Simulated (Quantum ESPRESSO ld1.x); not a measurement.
The run below uses ld1.x (Quantum ESPRESSO 7.5).

```
 &input
    atom='Ac',
    iswitch=1,
    rel=1,
    lsd=1,
    dft='PZ',
    config='[Ar] 3d3',
    verbosity='high',
    prefix='ld1',
    max_out_wfc=37,
    file_charge='ld1.rho',
 /
```

Command: `OMP_NUM_THREADS=1 ld1.x < ld1.in > ld1.out`

It prints:

```
     Program LD1 v.7.5 starts

     --------------------------- All-electron run ----------------------------

     scalar relativistic calculation

     atomic number is 89.00
     dft =PZ   lsd =1 sic =0 latt =0  beta=0.20 tr2=1.0E-14
     Exchange-correlation= PZ
                           (   1   1   0   0   0   0   0)
     mesh =2137 r(mesh) =  99.42103 a.u. xmin = -8.00 dx = 0.00800
     1 Ry =  13.60569312 eV, c = 137.03599908

     n l     nl                  e(Ry)          e(Ha)          e(eV)
     1 0     1S 1( 1.00)   -8257.912901637   -4128.956450818-112354.6287761
     2 0     2S 1( 1.00)   -1833.896280066    -916.948140033 -24951.4300060
     2 1     2P 1( 3.00)   -1602.140125747    -801.070062873 -21798.2268909
     3 0     3S 1( 1.00)    -702.675965353    -351.337982677  -9560.3935495
     3 1     3P 1( 3.00)    -636.255177876    -318.127588938  -8656.6926981
     3 2     3D 1( 3.00)    -584.991267367    -292.495633684  -7959.2116634
     1 0     1S 2( 1.00)   -8257.866869155   -4128.933434577-112354.0024723
     2 0     2S 2( 1.00)   -1832.466187251    -916.233093626 -24931.9726020
     2 1     2P 2( 3.00)   -1600.914422648    -800.457211324 -21781.5503507
     3 0     3S 2( 1.00)    -700.968770238    -350.484385119  -9537.1659767
     3 1     3P 2( 3.00)    -634.583660416    -317.291830208  -8633.9505445
     3 2     3D 2( 0.00)    -582.915241557    -291.457620779  -7930.9658933

     final scf error:  2.7E-15 reached in  23 iterations

     Etot =  -41202.272859 Ry,  -20601.136430 Ha, -560585.480492 eV
     Total magnetization:    3.00 Bohr mag.

     Ekin =   49284.240141 Ry,   24642.120071 Ha,  670546.247164 eV
     Encl =  -94611.964542 Ry,  -47305.982271 Ha,-1287261.355318 eV
     Eh   =    4594.762221 Ry,    2297.381110 Ha,   62514.924750 eV
     Exc  =    -469.310680 Ry,    -234.655340 Ha,   -6385.297088 eV

     normalization and overlap integrals

     s(1S/1S) =  1.000000  <r> =   0.0143  <r2> =    0.0003  r(max) =   0.0086
     s(1S/2S) = -0.050099
     s(1S/3S) = -0.023012
     s(2S/2S) =  1.000000  <r> =   0.0599  <r2> =    0.0043  r(max) =   0.0506
     s(2S/3S) = -0.015125
     s(2P/2P) =  1.000000  <r> =   0.0552  <r2> =    0.0037  r(max) =   0.0427
     s(2P/3P) = -0.011594
     s(3S/3S) =  1.000000  <r> =   0.1481  <r2> =    0.0251  r(max) =   0.1396
     s(3P/3P) =  1.000000  <r> =   0.1493  <r2> =    0.0258  r(max) =   0.1396
     s(3D/3D) =  1.000000  <r> =   0.1334  <r2> =    0.0205  r(max) =   0.1125
     s(1S/1S) =  1.000000  <r> =   0.0143  <r2> =    0.0003  r(max) =   0.0086
     s(1S/2S) = -0.050126
     s(1S/3S) = -0.022971
     s(2S/2S) =  1.000000  <r> =   0.0598  <r2> =    0.0043  r(max) =   0.0506
     s(2S/3S) = -0.015111
     s(2P/2P) =  1.000000  <r> =   0.0552  <r2> =    0.0037  r(max) =   0.0427
     s(2P/3P) = -0.011580
     s(3S/3S) =  1.000000  <r> =   0.1482  <r2> =    0.0251  r(max) =   0.1396
     s(3P/3P) =  1.000000  <r> =   0.1495  <r2> =    0.0259  r(max) =   0.1396
     s(3D/3D) =  1.000000  <r> =   0.1336  <r2> =    0.0206  r(max) =   0.1125

     ------------------------ End of All-electron run ------------------------
```

Run on one thread of a shared host, so times are rough (Intel(R) Xeon(R) Processor @ 2.60GHz): 0.42 s of CPU time, 2 s wall, 23 iterations on 2137 mesh points.
